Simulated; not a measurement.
The numbers below are computed, except where a source is named.
The iridium ion Ir3.5+, 73.5 electrons, occupied as [Xe] 4f14 5d(up 4.5, down 1) (fractional occupations, a model configuration).

Code: a radial shooting solver on a logarithmic mesh with Libxc functionals. Model: scalar-relativistic Kohn-Sham, PBE, spin-polarised, spherical densities, finite nucleus; Fermi nuclear charge, rms radius 5.4032 fm.

Energy parts (hartree):
| part | energy |
|---|---|
| total | -17821.3265 |
| kinetic | 19804.4981 |
| electron-nucleus | -44109.2315 |
| Hartree | 6828.3105 |
| exchange-correlation | -344.9037 |

Orbitals (lengths in bohr, moments of r in powers of bohr; r(90%) holds 90 % of the orbital's charge):
orbital  occ.  eigenvalue (hartree)      <r^2>      <r>  r(90%)       <r^4>
1s down     1             -2798.090  0.0004196  0.01744  0.0318   4.812e-07
1s up       1             -2798.090  0.0004196  0.01744  0.0318   4.812e-07
2s up       1             -490.7148   0.006419  0.07362   0.114  0.00007125
2s down     1             -490.7056   0.006419  0.07362   0.114  0.00007125
2p up       3             -426.6228   0.005363  0.06624   0.108  0.00005701
2p down     3             -426.6153   0.005363  0.06624   0.108  0.00005701
3s up       1             -115.8840    0.04149   0.1905   0.279    0.002592
3s down     1             -115.8808    0.04148   0.1905   0.279    0.002592
3p up       3             -97.13329    0.04244   0.1913   0.286    0.002822
3p down     3             -97.12968    0.04243   0.1913   0.286    0.002822
3d up       5             -76.46157    0.03516   0.1733   0.269    0.002173
3d down     5             -76.45504    0.03516   0.1733   0.269    0.002173
4s up       1             -25.86028     0.2023   0.4234   0.607     0.05918
4s down     1             -25.85151     0.2023   0.4234   0.607     0.05918
4p up       3             -19.70771     0.2307   0.4505   0.654     0.07901
4p down     3             -19.69958     0.2307   0.4505   0.654     0.07894
4d up       5             -12.14241     0.2648   0.4784   0.715      0.1120
4d down     5             -12.13291     0.2645   0.4783   0.715      0.1116
5s up       1              -5.06136      1.069   0.9765    1.40       1.656
5s down     1              -4.99076      1.058   0.9712    1.39       1.622
4f up       7              -3.73539     0.3513   0.5355   0.870      0.2640
4f down     7              -3.71992     0.3475   0.5332   0.864      0.2558
5p up       3              -3.46682      1.422    1.123    1.63       3.018
5p down     3              -3.37764      1.408    1.117    1.62       2.970
5d up     4.5              -1.64346      2.608    1.507    2.26       11.08
5d down     1              -1.54081      2.659    1.518    2.29       11.74

The highest occupied level is 5d down at -41.928 eV. The electron density at the nucleus is 1.948e+06 e/bohr^3 (large components only). Summed over all electrons, <r^2> = 35.07 bohr^2, which gives a Langevin (diamagnetic) susceptibility term of -27.8 x 10^-6 cm^3/mol.

The calculation behind this took 0.37 s of wall time on one thread (processor not recorded).
